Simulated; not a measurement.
The gradient vanishes at this geometry of [ReO2H2]+.

```xyz
5

Re     0.0578     0.0000     0.0411
H     -0.1535     0.0000     1.7076
H      1.5623     0.0000    -0.7060
O     -0.7334     1.3617    -0.5214
O     -0.7334    -1.3617    -0.5214
```
Charge +1, spin multiplicity 1.

Q: A frequency calculation with PBE/def2-TZVP with def2 ECPs, restricted follows. What does it show?

A: Minimum. Vibrational wavenumbers (cm⁻¹): 362, 498, 650, 691, 896, 1051 (the lowest ones). Spin–orbit coupling is left out, which matters for heavy atoms.
